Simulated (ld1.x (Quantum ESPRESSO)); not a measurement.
How hard is this U (Z = 92) PAW potential?

```json
{
 "Element": "uranium (U)",
 "Generator": "ld1.x (Quantum ESPRESSO) 7.5",
 "Type": "PAW",
 "Functional": "LDA (PZ)",
 "Relativity": "scalar-relativistic",
 "Frozen core": "[Xe] 4f14 5d10",
 "Valence charge": "14",
 "Reference configuration": "5f3 6s2 6p6 6d1 7s2 7p0",
 "Partial waves": "6s (bound): rcut 2.45, rcutus 2.70 bohr; 7s (bound): rcut 2.45, rcutus 2.70 bohr; 6p (bound): rcut 2.95, rcutus 3.85 bohr; 7p (bound, empty): rcut 2.95, rcutus 3.85 bohr; 6d (bound): rcut 3.25, rcutus 4.50 bohr; 6d channel at 2.4 Ry: rcut 3.25, rcutus 4.50 bohr; 5f (bound): rcut 1.05, rcutus 1.20 bohr; 5f channel at 0.2 Ry: rcut 1.05, rcutus 1.20 bohr",
 "Local potential": "all-electron potential smoothed inside 1.95 bohr (lloc = -2)",
 "Core correction": "none",
 "Augmentation charge": "BESSEL, radius 1.05 bohr"
}
```

The pseudo-atom Hamiltonian at the reference potential is diagonalised in spherical Bessel functions j_l(qr) that vanish at 20 bohr, with q² up to the cutoff. All-electron valence levels (Ry): 6s -3.5342, 7s -0.3237, 6p -1.7175, 7p -0.0900, 6d -0.1819, 5f -0.2561.

Q: How do the lowest levels (Ry) of each channel move with the cutoff, and are there ghosts?

A:

| cutoff (Ry) | s #1 | s #2 | s #3 | p #1 | p #2 | d #1 | d #2 | f #1 | Σ f·Δε (mRy) |
| --- | --- | --- | --- | --- | --- | --- | --- | --- | --- |
| 8 | -3.5336 | -0.3054 | 0.0040 | -1.7174 | -0.0900 | -0.1819 | 0.0512 | 0.0961 | 1095.3 |
| 15 | -3.5341 | -0.3234 | 0.0010 | -1.7175 | -0.0900 | -0.1819 | 0.0511 | 0.0959 | 1057.1 |
| 30 | -3.5342 | -0.3236 | 0.0009 | -1.7175 | -0.0900 | -0.1819 | 0.0511 | 0.0954 | 1055.1 |
| 45 | -3.5342 | -0.3236 | 0.0009 | -1.7175 | -0.0900 | -0.1819 | 0.0511 | 0.0467 | 908.8 |
| 60 | -3.5342 | -0.3236 | 0.0009 | -1.7175 | -0.0900 | -0.1819 | 0.0511 | -0.1477 | 325.5 |
| 90 | -3.5342 | -0.3236 | 0.0009 | -1.7175 | -0.0900 | -0.1819 | 0.0511 | -0.2534 | 8.5 |
| 140 | -3.5342 | -0.3236 | 0.0009 | -1.7175 | -0.0900 | -0.1819 | 0.0511 | -0.2558 | 1.3 |
| 200 | -3.5342 | -0.3236 | 0.0009 | -1.7175 | -0.0900 | -0.1819 | 0.0511 | -0.2561 | 0.3 |
| 400 | -3.5342 | -0.3236 | 0.0009 | -1.7175 | -0.0900 | -0.1819 | 0.0511 | -0.2562 | 0.0 |

Result: no extra level below or beside the all-electron valence levels (s, p, d, f tested); 10 mRy is reached at 90 Ry and 1 mRy at 160 Ry.

Test run stopped at test 4 of 9 (negative rho), 2 before it not solved.

Timing: the run behind this needed 3.8 s of wall time on one thread (processor not recorded).
